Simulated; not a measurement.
Pr I, 59 electrons, occupied as [Xe] 4f3 6s2.

All-electron calculation, scalar-relativistic Kohn-Sham, PBE, spin-polarised, spherical densities, finite nucleus; open shells are filled with parallel spins first (spin-orbit coupling, left out, can overturn this in heavy ions); Fermi nuclear charge, rms radius 4.8919 fm. Program: a radial shooting solver on a logarithmic mesh with Libxc functionals.

Energy parts (eV):
part                      energy
total                 -251349.19
kinetic                266926.15
electron-nucleus      -609796.98
Hartree                 97394.29
exchange-correlation    -5872.65

Orbitals (lengths in bohr, moments of r in powers of bohr; r(max) is where P^2 peaks):
| orbital | occ. | eigenvalue (eV) | <r^2> | r(max) |
|---|---|---|---|---|
| 1s up | 1 | -41811.87 | 0.0007896 | 0.01541 |
| 1s down | 1 | -41811.87 | 0.0007896 | 0.01541 |
| 2s up | 1 | -6726.308 | 0.01253 | 0.08725 |
| 2s down | 1 | -6726.305 | 0.01253 | 0.08725 |
| 2p up | 3 | -6018.795 | 0.01001 | 0.07027 |
| 2p down | 3 | -6018.794 | 0.01001 | 0.07027 |
| 3s up | 1 | -1451.137 | 0.08477 | 0.2491 |
| 3s down | 1 | -1450.425 | 0.08471 | 0.2491 |
| 3p up | 3 | -1227.007 | 0.08480 | 0.2439 |
| 3p down | 3 | -1226.298 | 0.08473 | 0.2438 |
| 3d up | 5 | -912.2129 | 0.07219 | 0.2006 |
| 3d down | 5 | -911.6638 | 0.07211 | 0.2005 |
| 4s up | 1 | -289.0431 | 0.4375 | 0.5791 |
| 4s down | 1 | -287.0044 | 0.4371 | 0.5789 |
| 4p up | 3 | -215.8442 | 0.4948 | 0.6046 |
| 4p down | 3 | -213.7792 | 0.4943 | 0.6043 |
| 4d up | 5 | -111.1489 | 0.6143 | 0.6359 |
| 4d down | 5 | -109.0509 | 0.6143 | 0.6354 |
| 4f up | 3 | -1.8460 | 2.004 | 0.6925 |
| 4f down | 0 | -0.0727 | 3.107 | 0.6936 |
| 5s up | 1 | -39.5274 | 2.542 | 1.351 |
| 5s down | 1 | -38.1173 | 2.585 | 1.358 |
| 5p up | 3 | -21.8659 | 3.518 | 1.530 |
| 5p down | 3 | -20.7733 | 3.609 | 1.543 |
| 5d up | 0 | -2.1658 | 13.10 | 2.242 |
| 5d down | 0 | -1.7842 | 15.05 | 2.320 |
| 6s up | 1 | -3.5203 | 22.63 | 3.832 |
| 6s down | 1 | -3.3606 | 23.59 | 3.916 |
| 6p up | 0 | -1.2697 | 43.07 | 5.068 |
| 6p down | 0 | -1.2068 | 45.18 | 5.168 |

The highest occupied level is 4f up at -1.846 eV. The configuration is held as typed, so some empty levels lie below it. The density falls to 0.001 e/bohr^3 at r = 5.39 bohr. The electron density at the nucleus is 4.336e+05 e/bohr^3 (large components only). Spin moment in Bohr magnetons: 3. For comparison, the ionisation energy in NIST's Atomic Spectra Database is 5.470 eV (semi-empirical). In exact Kohn-Sham theory the highest level is minus the ionisation energy, but local and semilocal functionals leave it too shallow, through self-interaction and a potential that decays too fast; potentials with the right tail come closer. The spin density at the nucleus is 1.142 e/bohr^3 (1s 0.009, 2s -0.148, 3s -3.771, 4s -0.627, 5s 4.663, 6s 1.016). Summed over all electrons, <r^2> = 90.21 bohr^2, which gives a Langevin (diamagnetic) susceptibility term of -71.4 x 10^-6 cm^3/mol.

Cost: the run behind this took 0.38 s on one thread (processor not recorded).
